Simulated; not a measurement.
Species: the zinc ion Zn2+. Configuration: [Ar] 3d10. Method: scalar-relativistic Kohn-Sham, PBE, spin-polarised, spherical densities, point nucleus; computed with a radial shooting solver on a logarithmic mesh with Libxc functionals.

X-ray form factor f0, the Fourier transform of the density (f0(0) = 28):

| sin(theta)/lambda (1/angstrom) | f0 (electrons) |
|---|---|
| 0.05 | 27.721 |
| 0.1 | 26.922 |
| 0.15 | 25.702 |
| 0.2 | 24.189 |
| 0.25 | 22.513 |
| 0.3 | 20.782 |
| 0.4 | 17.453 |
| 0.5 | 14.569 |
| 0.6 | 12.245 |
| 0.8 | 9.129 |
| 1 | 7.434 |
| 1.25 | 6.269 |
| 1.5 | 5.463 |
| 2 | 4.050 |

Cost: the run behind this needed 0.24 s of wall time on one thread (processor not recorded).
